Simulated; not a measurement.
Results of a calculation; reference values are marked as such.
Species: neutral seaborgium. Configuration: [Rn] 5f14 6d4 7s2. Level of theory: scalar-relativistic Kohn-Sham, r2SCAN, spin-unpolarised, spherical densities, finite nucleus; meta-GGA in the generalised Kohn-Sham scheme; Fermi nuclear charge, rms radius 5.97 fm (estimated from 0.836 A^(1/3) + 0.57 fm) (a radial shooting solver on a logarithmic mesh with Libxc functionals).

Radial electron density D(r) = 4 pi r^2 rho(r):

r (bohr)   D(r) (e/bohr)
0.0007585          35.87
0.001045           50.97
0.001427           69.98
0.001949           93.00
0.002685           119.0
0.003668           142.8
0.005051           159.2
0.0069             161.4
0.009502           149.8
0.01298            138.5
0.01774            149.7
0.02442            190.0
0.03337            218.0
0.04595            194.7
0.06277            172.9
0.08645            208.1
0.1181             196.8
0.1613             143.4
0.2222             163.8
0.3035             123.5
0.418              63.98
0.5711             63.34
0.7865             42.58
1.074              22.88
1.468              11.21
2.021              4.629
2.762              2.182
3.803             0.8487
5.195             0.1862
7.155            0.01742
9.775          0.0007099

D(r) has 5 maxima, at r = 0.00617, 0.0342, 0.0983, 0.233, 0.540 bohr, and minima at 0.0136, 0.0603, 0.168, 0.453 bohr, inside which lie 1.80, 10.60, 30.23, 62.82 electrons.

The calculation behind this took 0.16 s of wall time on one thread (processor not recorded).
